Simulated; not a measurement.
Values are calculated unless marked as measured or tabulated.
Mo I, 42 electrons, occupied as [Ar] 3d10 4s2 4p5.5 4d5.5 5s1 (fractional occupations, a model configuration). Level of theory: Dirac Kohn-Sham, SOGGA, spin-unpolarised, spherical densities, point nucleus; open shells fill j = l - 1/2 first (a radial shooting solver on a logarithmic mesh with Libxc functionals).

X-ray form factor f0, the Fourier transform of the density (f0(0) = 42):

sin(theta)/lambda (1/angstrom)  f0 (electrons)
0.05                                    41.011
0.1                                     38.635
0.15                                    35.828
0.2                                     33.093
0.25                                    30.584
0.3                                     28.337
0.4                                     24.625
0.5                                     21.808
0.6                                     19.594
0.8                                     16.015
1                                       12.953
1.25                                     9.900
1.5                                      7.845
2                                        5.820

Cost: the calculation behind this took 0.14 s of wall time on one thread of Arm Neoverse V2. The host was shared with other jobs, which can slow a run.
